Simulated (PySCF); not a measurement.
# `FCc1cc(F)n[se]1`, C$_{4}$H$_{3}$F$_{2}$NSe

Cartesian coordinates in Å; atom numbers follow the order of the lines, from 1:
```xyz
11

F    -2.302    1.344   -0.440
C    -1.769    0.198    0.091
C    -0.290    0.218   -0.083
C     0.624   -0.721    0.296
C     1.932   -0.308   -0.057
F     2.985   -1.073    0.221
N     2.120    0.825   -0.655
Se    0.575    1.648   -0.906
H    -2.229   -0.647   -0.436
H    -2.053    0.168    1.150
H     0.413   -1.650    0.794
```

Computed with GIAO HF/pcSseg-1 magnetisability, rotational g tensor and spin-rotation constants, non-relativistic, gas phase (PySCF). Geometry: GFN2-xTB.

The calculation is non-relativistic, which matters for the atoms heavier than Zn.

Give the nuclear spin-rotation constants along the inertial axes (H = +C I·J) beside the isotropic shieldings.

Rotational constants 2.7087, 1.1003, 0.7864 GHz. A star marks the isotopologue with that one atom substituted, in its own axes.
| atom | isotope | Caa (kHz) | Cbb (kHz) | Ccc (kHz) | mean (kHz) | σ (ppm) |
| --- | --- | --- | --- | --- | --- | --- |
| F1 | 19F | -0.054 | 0.146 | 0.234 | 0.109 | 447.7 |
| F6 | 19F | 2.061 | 2.046 | 0.456 | 1.521 | 285.0 |
| N7 | 14N | 0.729 | 0.191 | 0.024 | 0.315 | -32.9 |
| H9 | 1H | -0.266 | -0.055 | 0.010 | -0.103 | 26.2 |
| H10 | 1H | -0.266 | -0.056 | 0.011 | -0.104 | 26.2 |
| H11 | 1H | -0.274 | 0.097 | -0.092 | -0.089 | 25.6 |
| C2 | 13C* | 0.548 | 0.227 | 0.190 | 0.322 | 116.1 |
| C3 | 13C* | 1.550 | 0.544 | 0.134 | 0.743 | -10.2 |
| C4 | 13C* | 0.810 | 0.427 | 0.095 | 0.444 | 83.9 |
| C5 | 13C* | 1.512 | 0.295 | 0.210 | 0.672 | 19.7 |
| Se8 | 77Se* | 6.005 | 2.858 | 1.566 | 3.477 | 1064.3 |

For the geometry as given, no vibrational averaging.

How do the rotational constants and the g tensor change when H9, H10, H11 are replaced by deuterium?

Constants 2.4787, 1.0762, 0.7577 GHz; g -0.0317, -0.0239, -0.0006, against -0.0343, -0.0244, -0.0006 before.

Cost: the PySCF run behind this (11 atoms in its input) needed 15 s of wall time on one thread of Arm Neoverse V2, with a peak memory of 0.8 GiB. The host was shared, so the time is rough.
